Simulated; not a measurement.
`BOB[SiH2][AlH2]` + `CBN` → `CB[NH][AlH2]` + `BOB[SiH3]`  (cleavage of the Al–Si bond)

Computed with an electronic-structure code on PBE0-D4/def2-TZVP structures; ΔE is electronic, products minus reactants. CBS: MP2 limit from def2 TZ/QZ plus the TZ coupled-cluster correction, frozen cores. Functionals use def2-TZVPP. HSE06 is defined as in plane-wave codes. Each species was taken in one conformer, which may not be the lowest. Close contacts that the SMILES don't draw, and that count in the energies: H···Al 1.95 Å in `CB[NH][AlH2]`.

`BOB[SiH2][AlH2]`:

```xyz
12

B     2.255   -1.248    1.070
O     1.188   -0.454    1.139
B     0.152    0.386    1.141
Si   -0.461    1.275   -0.569
Al   -2.215   -0.136   -1.551
H     3.335   -0.774    1.279
H     2.088   -2.405    0.806
H    -0.429    0.538    2.182
H    -1.015    2.626   -0.261
H     0.674    1.429   -1.527
H    -1.839   -1.275   -2.593
H    -3.733    0.038   -1.115
```

`CBN`:

Z-matrix (Å, degrees):
```
C
B 1 1.568
H 1 1.095 2 110.4
H 1 1.096 2 110.3 3 116.2
H 1 1.094 2 114.3 3 -121.9
N 2 1.392 1 122.0 3 122.1
H 2 1.202 1 121.0 3 -57.9
H 6 1.005 2 123.2 1 180.0
H 6 1.007 2 123.1 1 -0.0
```

`CB[NH][AlH2]`:

```xyz
11

C     0.818    1.625   -0.236
B     0.119    0.244   -0.041
N     0.146   -0.717    0.941
Al   -1.033   -1.756    0.009
H     0.076    2.422   -0.352
H     1.415    1.630   -1.154
H     1.472    1.885    0.599
H    -0.661   -0.116   -0.978
H     0.690   -0.660    1.783
H    -0.465   -2.903   -0.926
H    -2.576   -1.655    0.354
```

`BOB[SiH3]`:

```xyz
10

B     0.818    1.438    1.650
O     0.241    0.969    0.502
B     0.099   -0.355    0.186
Si   -0.778   -0.906   -1.558
H     1.237    0.661    2.460
H     0.875    2.624    1.790
H     0.509   -1.172    0.970
H     0.178   -1.739   -2.343
H    -1.216    0.240   -2.398
H    -1.962   -1.761   -1.258
```

```csv
level,ΔE (kJ/mol),difference from CCSD(T)/CBS
revPBE-D4,-33.6,28.0
BLYP-D4,-38.8,22.8
B97M-V,-51.5,10.1
HSE06-D4,-41.2,20.4
CAM-B3LYP-D4,-55.2,6.4
r2SCAN0,-55.1,6.5
HSE06,-40.9,20.7
CCSD(T)/def2-SVP,-62.1,-0.5
MP2/def2-QZVPP,-71.4,-9.8
MP2/CBS(def2),-70.4,-8.8
CCSD(T)/CBS,-61.6,0
```

(1) What do rigid-rotor, harmonic-oscillator terms from PBE0-D4/def2-TZVP frequencies (298.15 K, 1 bar) make of the CCSD(T)/CBS value? (Best estimate.)

Largest T1 diagnostic among the species: 0.017.

Answers

(1) The program gave: ΔZPE = -7.2 kJ/mol, ΔH = -70.9 kJ/mol, ΔS = -23 J/(mol·K), ΔG = -64.1 kJ/mol. Modes under 50 cm⁻¹ make the entropy rough.

Leaving LDA and LC-ωPBE aside and taking each functional with its dispersion term where it has one, the values, not all of them listed here, spread over 32.1 kJ/mol, from ωB97M-V to PBE-D4. LDA lies −4.3 kJ/mol from PBE without D4. From BLYP to BHLYP (50 % exact exchange), in def2-TZVPP and without D4, ΔE moves by −21.3 kJ/mol.

CCSD(T)/CBS has its own doubt, a few kJ/mol and more with outer-core shells, so smaller differences from it don't rank the levels.

Wall times of runs on species here (9 to 12 atoms): revPBE-D4/def2-TZVPP single point (4 runs), 1.6 to 2.7 s each; PBE-D4/def2-TZVPP single point (4 runs), 1.9 to 3.3 s each; CCSD(T)/def2-SVP single point (4 runs), 1.4 to 3.7 s each; B3LYP-D4/def2-TZVPP single point (4 runs), 2.5 to 5.5 s each; MP2/def2-QZVPP single point (4 runs), 12 to 28 s each; PBE0-D4/def2-TZVP vibrational analysis (4 runs), 65 s to 2.8 min each. They ran on 2 to 4 threads of Arm Neoverse V1 or Arm Neoverse V2 (where recorded). Some hosts were shared, so the times are rough. The program was a development build.
